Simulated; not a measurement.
Reaction (ligand exchange at the Si–N bond): `[SiH3][SiH2]N[SiH2]Cl` + `CC[NH][GeH3]` → `CC[N]([GeH3])[SiH2]Cl` + `N[SiH2][SiH3]`

Gas-phase electronic energies from the program, PBE0-D4/def2-TZVP geometries. CBS: MP2 limit from def2 TZ/QZ plus the TZ coupled-cluster correction, frozen cores. This one scheme is used for every species. DFT in def2-TZVPP. HSE06 is defined as in plane-wave codes. For Ge outer-core shells are correlated without core-valence functions, which leaves a few kJ/mol of doubt a bond. Scalar relativity is left out up to krypton. Each species was taken in one conformer, which may not be the lowest.

`[SiH3][SiH2]N[SiH2]Cl`:

Cartesian coordinates in Å:
```
Si -1.663 -0.843 0.759
Si -0.074 0.841 1.119
N 1.239 0.707 -0.014
Si 1.287 -0.215 -1.450
Cl 0.357 0.703 -3.047
H -1.094 -2.194 1.002
H -2.771 -0.610 1.726
H -2.211 -0.785 -0.622
H 0.455 0.742 2.508
H -0.748 2.167 1.012
H 1.973 1.397 0.085
H 0.555 -1.479 -1.221
H 2.693 -0.431 -1.856
```

`CC[NH][GeH3]`:

Cartesian coordinates in Å:
```
C 0.012 1.877 -0.733
C -0.228 0.711 0.205
N 0.358 -0.513 -0.316
Ge -0.047 -2.099 0.520
H 1.082 2.073 -0.844
H -0.454 2.789 -0.351
H -0.396 1.662 -1.722
H -1.306 0.548 0.312
H 0.143 0.971 1.210
H 1.349 -0.400 -0.486
H 0.760 -3.201 -0.183
H -1.560 -2.321 0.356
H 0.287 -2.097 2.033
```

`CC[N]([GeH3])[SiH2]Cl`:

Z-matrix (Å, degrees):
```
C
C 1 1.519
H 1 1.093 2 111.4
H 1 1.092 2 110.8 3 -120.1
H 1 1.093 2 110.4 3 119.7
N 2 1.464 1 114.1 3 60.9
H 2 1.097 1 109.7 3 -61.7
H 2 1.096 1 109.4 3 -177.5
Si 6 1.700 2 119.5 1 96.1
Ge 6 1.851 2 116.8 1 -74.0
Cl 9 2.075 6 114.1 2 -77.0
H 9 1.479 6 109.1 2 164.7
H 9 1.482 6 109.5 2 40.2
H 10 1.533 6 107.2 2 -168.0
H 10 1.540 6 111.9 2 71.2
H 10 1.539 6 106.4 2 -48.0
```

`N[SiH2][SiH3]`:

Cartesian coordinates in Å:
```
N 0.060 1.257 -1.272
Si -0.765 0.435 0.000
Si 0.599 -1.301 0.776
H 1.007 1.569 -1.130
H -0.445 1.908 -1.853
H -2.032 -0.104 -0.567
H -1.152 1.281 1.173
H 1.934 -0.766 1.168
H 0.805 -2.340 -0.268
H -0.011 -1.941 1.974
```

```csv
level,ΔE (kJ/mol),difference from CCSD(T)/CBS
PBE-D4,-2.9,1.6
HSE06-D4,-2.1,2.4
BHLYP-D4,-2.7,1.8
ωB97M-V,-3.1,1.4
B2PLYP,-2.0,2.5
BHLYP,1.1,5.6
RPA@PBE/def2-TZVPP,-4.9,-0.4
CCSD/def2-SVP,-2.5,2.0
MP2/def2-TZVPP,-7.1,-2.6
CCSD(T)/def2-TZVPP,-4.9,-0.4
CCSD(T)/CBS,-4.5,0
```

Largest T1 diagnostic among the species: 0.011.

Leaving LDA and LC-ωPBE aside and taking each functional with its dispersion term where it has one, the values, not all of them listed here, spread over 3.0 kJ/mol, from BLYP-D4 to r2SCAN0-D4. LDA lies −4.1 kJ/mol from PBE without D4. In def2-TZVPP, CCSD(T) changes the Hartree–Fock value by −8.8 kJ/mol (the triples alone add −1.4 kJ/mol) and MP2 changes it by −11.0 kJ/mol. The D4 term adds −4.6 kJ/mol with B3LYP and −2.7 kJ/mol with PBE0; it sums over pairs of atoms, weighted by their polarisabilities, and B3LYP, whose exchange is more repulsive, gets the larger term.

B3LYP here is the variant with VWN-RPA as its local correlation; programs differ in this.

CCSD(T)/CBS has its own doubt, a few kJ/mol and more with outer-core shells, so smaller differences from it don't rank the levels.

Wall times of runs on species here (10 to 16 atoms): CCSD(T)/def2-SVP single point (4 runs), 2 to 7 s each on 2 to 4 threads, plus one NVIDIA H100 GPU for 2 of the runs; BLYP-D4/def2-TZVPP single point (4 runs), 1.9 to 4.5 s each on 2 to 4 threads, plus one NVIDIA H100 GPU for one of the runs; PBE0-D4/def2-TZVPP single point (4 runs), 1.9 to 8 s each on 2 to 4 threads, plus one NVIDIA H100 GPU for one of the runs; HSE06-D4/def2-TZVPP single point, 8 s on 4 threads; wB97M-V/def2-TZVPP single point (4 runs), 3.1 to 21 s each on 2 to 4 threads, plus one NVIDIA H100 GPU for one of the runs; PBE0-D4/def2-TZVP vibrational analysis (3 runs), 75 s to 6.3 min each on 2 to 4 threads, plus one NVIDIA H100 GPU for 2 of the runs. The processor was AMD EPYC 7R13 (where recorded). Some hosts and some GPUs were shared, so the times are rough. The program was a development build.
